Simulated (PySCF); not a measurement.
How methods differ on the ionisation energy of Ac+

Ac+ [Rn] 7s2 (1S) → Ac(2+) [Rn] 7s1 (2S), as a difference of total energies. Computed with PySCF 2.14 in cc-pVDZ-X2C, with scalar relativity by spin-free X2C-1e. Correlated levels: valence: [Xe] 4f14 5d10 frozen; valence and next inner shell: [Kr] 4d10 4f14 frozen. The calculations carry no spin-orbit coupling.

**Question.** Order these methods by the ionisation energy they give, lowest first.
A. LDA
B. SCS-MP2 (valence)
C. PBE0
D. UHF

**Answer.** D (10.534 eV), B (11.495 eV), C (11.622 eV), A (12.001 eV).

Errors of the correlated levels include the incompleteness of this basis and the frozen core.

For comparison: 11.75 ± 0.03 eV (semi-empirical (NIST evaluation); NIST Atomic Spectra Database, ionization energies).
